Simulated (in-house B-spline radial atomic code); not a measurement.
Inner levels of actinium as electrons are removed. A shift is the extra binding of the orbital against the neutral atom ([Rn] 6d1 7s2). The density at the nucleus is averaged over the nuclear charge. Computed with an all-electron radial atomic-structure program (B-spline basis): Dirac-Hartree-Fock, average of the configuration, finite nuclei.

| ion | configuration | shift of 1s1/2 (eV) | radius of 1s1/2 (bohr) | Σ<r²> (bohr²) | change of density at nucleus (bohr⁻³) |
| --- | --- | --- | --- | --- | --- |
| Ac74+ | [Ne] 3s2 3p3 | 6772.58 | 0.014324 | 0.15106 | -19727.2 |
| Ac75+ | [Ne] 3s2 3p2 | 7028.27 | 0.014323 | 0.1261 | -19872.2 |
| Ac76+ | [Ne] 3s2 3p1 | 7286.1 | 0.014321 | 0.10154 | -20039.7 |
| Ac77+ | [Ne] 3s2 | 7546.08 | 0.014319 | 0.077373 | -20230.3 |
| Ac78+ | [Ne] 3s1 | 7801.11 | 0.014318 | 0.053666 | -98607.6 |
| Ac79+ | [He] 2s2 2p6 | 8057.96 | 0.014317 | 0.030274 | -178258 |
| Ac80+ | [He] 2s2 2p5 | ? | ? | ? | ? |
| Ac81+ | [He] 2s2 2p4 | 9273.86 | 0.0143 | 0.022674 | -182900 |
| Ac82+ | [He] 2s2 2p3 | 9889.96 | 0.014292 | 0.018999 | -185425 |
| Ac83+ | [He] 2s2 2p2 | 10511.5 | 0.014284 | 0.015403 | -188091 |
| Ac84+ | [He] 2s2 2p1 | 11138.5 | 0.014275 | 0.011886 | -190902 |
| Ac85+ | [He] 2s2 | 11770.9 | 0.014266 | 0.0084452 | -193863 |
| Ac86+ | [He] 2s1 | ? | ? | ? | ? |
| Ac87+ | 1s2 | ? | ? | ? | ? |
| Ac88+ | 1s1 | 14782.6 | 0.014182 | 0.0002808 | -2.52894e+06 |

(1) Fill in the row of Ac80+.

(2) Fill in the row of Ac86+.

(3) Fill in the row of Ac87+.

## Answers

(1) shift of 1s1/2 (eV): 8663.2; radius of 1s1/2 (bohr): 0.014309; Σ<r²> (bohr²): 0.026432; change of density at nucleus (bohr⁻³): -180512.

(2) shift of 1s1/2 (eV): 12359.3; radius of 1s1/2 (bohr): 0.014265; Σ<r²> (bohr²): 0.0044767; change of density at nucleus (bohr⁻³): -496616.

(3) shift of 1s1/2 (eV): 12951.7; radius of 1s1/2 (bohr): 0.014258; Σ<r²> (bohr²): 0.00056787; change of density at nucleus (bohr⁻³): -804402.

Time and hardware: 16 timed runs behind this took 0.08 to 3.4 s of wall time each (median 0.38 s), on one thread (processor not recorded).
